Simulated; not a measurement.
Program: an electronic-structure code. Geometries: PBE0-D4/def2-TZVP. ΔE: electronic, gas phase. CCSD(T)/CBS is the MP2 limit (def2-TZVPP, def2-QZVPP) plus CCSD(T) − MP2 in def2-TZVPP, frozen cores. DFT in def2-TZVPP. For As outer-core shells are correlated without core-valence functions, which leaves a few kJ/mol of doubt a bond. Scalar relativity is left out up to krypton. One conformer a species, not always the lowest.

Reaction (ligand exchange at the Si–C bond): `[SiH3]C#CS[SiH3]` + `CO[AsH2]` → `CO[AsH][SiH3]` + `C#CS[SiH3]`

**Question.** Is it downhill or uphill in electronic energy at CCSD(T)/CBS, and by how much? (Estimate.)

**Answer.** The calculation gave: Uphill: ΔE = +6.2 kcal/mol.

**Question.** What do these levels give: r2SCAN-D4, ωB97M-V, B2PLYP, PBE, r2SCAN, PBE0, MP2/def2-TZVPP, SCS-MP2/def2-TZVPP, CCSD/def2-TZVPP, CCSD(T)/def2-TZVPP, HF/def2-QZVPP, HF/CBS(def2)? (Estimate.)

**Answer.** The program gave: r2SCAN-D4 6.7, ωB97M-V 6.4, B2PLYP 7.3, PBE 5.2, r2SCAN 6.7, PBE0 5.6, MP2/def2-TZVPP 7.8, SCS-MP2/def2-TZVPP 8.2, CCSD/def2-TZVPP 6.9, CCSD(T)/def2-TZVPP 7.0, HF/def2-QZVPP 8.6, HF/CBS(def2) 8.6 kcal/mol.

Largest T1 diagnostic among the species: 0.013.

Wall times of runs on species here (8 to 11 atoms): PBE0-D4/def2-TZVPP single point (4 runs), 2.4 to 8 s each on 2 to 4 threads; PBE0-D4/def2-TZVP vibrational analysis (3 runs), 78 s to 13 min each on 2 threads. They ran on Arm Neoverse V1 or Arm Neoverse V2 (where recorded). Some hosts were shared, and the program was a development build.
